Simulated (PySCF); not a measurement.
**Static response to an electric field**

Species: C(SiH3)4, CH12Si4.
Cartesian coordinates in Å at the PBE0-D3(BJ)/def2-SVP level; atoms count from 1:
```xyz
17
CH12Si4 angstrom
C     -0.0020   -0.0027    0.0021
Si     0.3467    1.1751    1.4405
Si     1.5892   -0.9116   -0.4661
Si    -1.3214   -1.2549    0.5226
Si    -0.6220    0.9886   -1.4840
H      0.8135    0.4070    2.6359
H      1.4061    2.1587    1.0572
H     -0.8946    1.9243    1.8070
H      1.3376   -1.8410   -1.6097
H      2.6423    0.0710   -0.8686
H      2.0900   -1.7065    0.6975
H     -0.8466   -2.0441    1.7009
H     -2.5838   -0.5450    0.8961
H     -1.6109   -2.1981   -0.6012
H     -1.8912    1.6997   -1.1370
H     -0.8822    0.0781   -2.6411
H      0.4007    2.0009   -1.8918
```

Level: PBE0/def2-SVPD (PySCF), static field, nuclei fixed, core orbitals frozen in the response. The polarisability tensor in these axes (au):

```
x   122.35   0.01  -0.03
y     0.01 122.34  -0.01
z    -0.03  -0.01 122.36
```

Give the principal values, the mean and the anisotropy Δα = √{½[(α1 − α2)² + (α2 − α3)² + (α1 − α3)²]}.

Principal values 122.32, 122.34 and 122.39 au; mean 122.35 au = 18.13 Å³ = 20.17 × 10⁻⁴⁰ C²·m²/J; Δα = 0.06 au (0 % of the mean).

What is the dipole moment?

0.01 D at this geometry.

What molar refraction does this α imply?

Lorentz–Lorenz: R = (4π/3)N_A α = 2.5225 cm³/(mol·Å³) × 18.13 Å³ = 45.7 cm³/mol, in the limit of long wavelengths.

In TDDFT the mean static polarisability is Σ f/ω² over all singlet excitations (ω in hartree). How much of it do the 10 lowest give? Their energies (eV) and oscillator strengths: 7.36, 0.0181; 7.36, 0.0182; 7.37, 0.0183; 7.60, 0.0000; 7.61, 0.0000; 7.61, 0.0001; 7.63, 0.0044; 7.63, 0.0041; 7.63, 0.0043; 8.00, 0.0000.

They add up to 0.91 au, 0.7 % of the 122.35 au; the largest single term is 0.25 au, from the state at 7.37 eV. Terms in order: 0.25, 0.25, 0.25, 0.00, 0.00, 0.00, 0.06, 0.05, 0.06, 0.00 au. Higher excitations give the rest. The strengths listed sum to 0.068.

What would n − 1 = 2πNα be for an ideal gas of these molecules at 400 K and 1 atm, electronic part alone?

N = p/kT = 1.8347 × 10¹⁹ cm⁻³, so n − 1 = 2π × N × 18.13 × 10⁻²⁴ cm³ = 2090 × 10⁻⁶ at long wavelengths, for an ideal gas.

Geometry: PBE0-D3(BJ)/def2-SVP; no solvent, vibrations or thermal averaging.

The run behind these numbers computed excited states as well. On one thread of an AMD EPYC, on a shared host, this took 87 s wall (grids of density and orbitals included) and 0.96 GiB of memory at its peak.
